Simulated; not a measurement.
Reactions of `CC[SiH](Cl)Cl`.

Calculated with an electronic-structure code (gas phase, PBE0-D4/def2-TZVP geometries, no zero-point term in ΔE). CCSD(T)/CBS adds triple-zeta CCSD(T) − MP2 to the extrapolated MP2 energy (def2 sets, frozen cores). This one scheme is used for every species. Functionals use def2-TZVPP. Triplets are unrestricted, without spin–orbit coupling. def2 core potentials past Kr. For Te outer-core shells are correlated without core-valence functions, which leaves a few kJ/mol of doubt a bond. Each species was taken in one conformer, which may not be the lowest.

```
                                                     reaction  ωB97X-V (kJ/mol)
                `CC[SiH](Cl)Cl` + NH₃ → `NC[SiH](Cl)Cl` + CH₄                36
         `CC[SiH](Cl)Cl` → `C[SiH](Cl)Cl` + `[CH2]` (triplet)               437
 `CC[SiH](Cl)Cl` + `CC(C)(C)N` → `CCNC(C)(C)C` + `Cl[SiH2]Cl`                81
                           `CC[SiH](Cl)Cl` → `CC[Si]Cl` + HCl               309
            `CC[SiH](Cl)Cl` + `OBS` → `O[SiH](Cl)Cl` + `CCBS`                18
                           `CC[SiH](Cl)Cl` → `C[SiH2]C(Cl)Cl`               295
              `CC[SiH](Cl)Cl` + CH₃OH → `CC[SiH](Cl)OC` + HCl                -7
                            `CC[SiH](Cl)Cl` → `C[SiH](Cl)CCl`               118
     `CC[SiH](Cl)Cl` + `O[SiH3]` → `CC[SiH](Cl)O[SiH3]` + HCl               -22
`CC[SiH](Cl)Cl` + `OB(O)[TeH]` → `CC[Te]B(O)O` + `Cl[SiH2]Cl`                40
```

Problem. Give the CCSD(T)/CBS values in the same order. (An estimate is asked.)

Solution. The calculation gave: 41, 426, 84, 297, 16, 297, -8, 119, -24, 33 kJ/mol.

Largest T1 diagnostic: 0.013, for `OBS`.

Wall-clock times of runs on species here (2 to 22 atoms): PBE0-D4/def2-TZVPP single point (22 runs), 0.2 to 38 s each on 2 to 4 threads, plus one NVIDIA H100 GPU for 4 of the runs; PBE0-D4/def2-TZVP vibrational analysis (14 runs), 1.5 s to 5.3 min each on 2 to 4 threads, plus one NVIDIA H100 GPU for one of the runs. They ran on various AMD EPYC and Arm Neoverse processors (where recorded). Some hosts and some GPUs were shared with other jobs. The program was a development build.
